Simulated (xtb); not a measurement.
CN, charge +1, singlet, geometry from GFN2-xTB (a state made from the parent by changing its charge).

Here is a job for xtb.
```
$ xtb mol.xyz --gfn 0 --chrg 1 --json

# file mol.xyz
2

C     -0.00000000    -0.00000000    -0.59337256
N      0.00000000     0.00000000     0.50860505
```

**Question.** What does this run give for the HOMO-LUMO gap, partial charges in atom order?

**Answer.** 
The HOMO-LUMO gap comes out as 2.56 eV and the partial charges in atom order is C1 0.96, N2 0.04.
